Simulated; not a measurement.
Sg+, configuration [Rn] 5f14 6d3 7s2.

Calculated with a radial shooting solver on a logarithmic mesh with Libxc functionals: Dirac Kohn-Sham, LDA (Slater exchange, VWN5 correlation), spin-unpolarised, spherical densities, finite nucleus; open shells fill j = l - 1/2 first; Fermi nuclear charge, rms radius 5.97 fm (estimated from 0.836 A^(1/3) + 0.57 fm).

Energy parts (eV):
total: -1108208.69
kinetic: 1494065.64
electron-nucleus: -2987739.96
Hartree: 402035.76
exchange-correlation: -16570.13

Orbitals (lengths in bohr, moments of r in powers of bohr):
orbital	occ.	eigenvalue (eV)	<r^2>	<r^4>
1s1/2	2	-165007.8	0.0001707	8.846e-08
2s1/2	2	-32658.37	0.002449	0.00001103
2p1/2	2	-31737.02	0.001614	5.931e-06
2p3/2	4	-23774.85	0.002764	0.00001510
3s1/2	2	-8610.725	0.01603	0.0003939
3p1/2	2	-8168.210	0.01411	0.0003222
3p3/2	4	-6267.756	0.02009	0.0006326
3d3/2	4	-5570.335	0.01479	0.0003854
3d5/2	6	-5223.572	0.01634	0.0004607
4s1/2	2	-2379.488	0.07247	0.007515
4p1/2	2	-2167.619	0.07078	0.007336
4p3/2	4	-1638.219	0.09558	0.01322
4d3/2	4	-1305.205	0.09172	0.01281
4d5/2	6	-1214.943	0.09900	0.01486
4f5/2	6	-776.0816	0.08681	0.01286
4f7/2	8	-750.1725	0.09007	0.01378
5s1/2	2	-583.3934	0.2871	0.1148
5p1/2	2	-491.9021	0.3013	0.1285
5p3/2	4	-346.7130	0.4068	0.2346
5d3/2	4	-212.9961	0.4750	0.3352
5d5/2	6	-191.9130	0.5159	0.3963
5f5/2	6	-39.8155	0.8641	1.388
5f7/2	8	-36.1065	0.9162	1.581
6s1/2	2	-98.5646	1.312	2.454
6p1/2	2	-68.8795	1.567	3.613
6p3/2	4	-43.6643	2.339	8.199
6d3/2	3	-12.6944	5.095	45.82
6d5/2	0	-11.1201	5.897	61.77
7s1/2	2	-14.1936	8.814	115.7

The highest occupied level is 6d3/2 at -12.694 eV. The density falls to 0.001 e/bohr^3 at r = 4.43 bohr. The electron density at the nucleus is 2.043e+07 e/bohr^3.

Run time: the calculation behind this took 0.15 s of wall time on one thread (processor not recorded).
